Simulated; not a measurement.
All-electron atom: Db in [Hg] 5f14 6p5 6d3 7s2 7d1 (not the ground configuration).

Calculated with a radial shooting solver on a logarithmic mesh with Libxc functionals: Dirac Kohn-Sham, LDA (Slater exchange, Perdew-Wang correlation), spin-unpolarised, spherical densities, finite nucleus; open shells fill j = l - 1/2 first; Fermi nuclear charge, rms radius 5.96 fm (estimated from 0.836 A^(1/3) + 0.57 fm).

Energy parts (eV):
total: -1080262.97
kinetic: 1444173.27
electron-nucleus: -2901295.12
Hartree: 393121.13
exchange-correlation: -16262.25

Orbitals (lengths in bohr, moments of r in powers of bohr; <r^-3> diverges for s and p1/2; r(90%) holds 90 % of the orbital's charge):
\begin{tabular}{lrrrrrr}
orbital & occ. & eigenvalue (eV) & <r^-3> & <r^4> & r(90%) & <1/r> \\ \hline
1s1/2 & 2 & -160969.3 & - & 9.365e-08 & 0.0209 & 159.0 \\
2s1/2 & 2 & -31722.83 & - & 0.00001176 & 0.0729 & 41.64 \\
2p1/2 & 2 & -30811.66 & - & 6.352e-06 & 0.0622 & 41.88 \\
2p3/2 & 4 & -23248.19 & 57740 & 0.00001576 & 0.0784 & 26.61 \\
3s1/2 & 2 & -8339.473 & - & 0.0004192 & 0.177 & 14.84 \\
3p1/2 & 2 & -7903.775 & - & 0.0003438 & 0.169 & 14.81 \\
3p3/2 & 4 & -6102.461 & 15200 & 0.0006630 & 0.199 & 10.74 \\
3d3/2 & 4 & -5415.705 & 2743 & 0.0004049 & 0.177 & 10.65 \\
3d5/2 & 6 & -5083.874 & 1928 & 0.0004823 & 0.185 & 9.960 \\
4s1/2 & 2 & -2290.516 & - & 0.008022 & 0.369 & 6.355 \\
4p1/2 & 2 & -2082.781 & - & 0.007853 & 0.368 & 6.263 \\
4p3/2 & 4 & -1582.988 & 4308 & 0.01395 & 0.424 & 4.869 \\
4d3/2 & 4 & -1256.079 & 751.1 & 0.01358 & 0.423 & 4.701 \\
4d5/2 & 6 & -1170.209 & 510.6 & 0.01571 & 0.438 & 4.457 \\
4f5/2 & 6 & -739.2348 & 135.6 & 0.01375 & 0.426 & 4.232 \\
4f7/2 & 8 & -714.7047 & 124.3 & 0.01472 & 0.433 & 4.141 \\
5s1/2 & 2 & -555.0129 & - & 0.1238 & 0.727 & 2.917 \\
5p1/2 & 2 & -465.8835 & - & 0.1392 & 0.750 & 2.809 \\
5p3/2 & 4 & -329.9559 & 1162 & 0.2510 & 0.869 & 2.266 \\
5d3/2 & 4 & -199.6573 & 177.4 & 0.3634 & 0.955 & 2.051 \\
5d5/2 & 6 & -179.8611 & 117.8 & 0.4289 & 0.996 & 1.949 \\
6s1/2 & 2 & -90.9015 & - & 2.706 & 1.57 & 1.233 \\
6p1/2 & 2 & -62.3933 & - & 4.028 & 1.74 & 1.114 \\
6p3/2 & 3 & -39.2128 & 183.2 & 8.945 & 2.13 & 0.8809 \\
5f5/2 & 6 & -32.6624 & 19.46 & 1.642 & 1.37 & 1.490 \\
5f7/2 & 8 & -29.2984 & 17.33 & 1.880 & 1.42 & 1.447 \\
7s1/2 & 2 & -10.9741 & - & 130.0 & 4.16 & 0.4408 \\
6d3/2 & 3 & -9.4850 & 13.67 & 51.65 & 3.29 & 0.5983 \\
6d5/2 & 0 & -8.0353 & 8.333 & 69.91 & 3.55 & 0.5552 \\
7d3/2 & 1 & -0.7297 & 0.3292 & 23290 & 15.4 & 0.1170 \\
7d5/2 & 0 & -0.6932 & 0.2225 & 26150 & 15.8 & 0.1126 \\
\end{tabular}

The highest occupied level is 7d3/2 at -0.730 eV. The configuration is held as typed, so some empty levels lie below it. Summed over all electrons, <r^2> = 195.0 bohr^2, which gives a Langevin (diamagnetic) susceptibility term of -154 x 10^-6 cm^3/mol. The electron density at the nucleus is 1.869e+07 e/bohr^3.

Timing: the run behind this took 0.24 s (wall time) on one thread (processor not recorded).
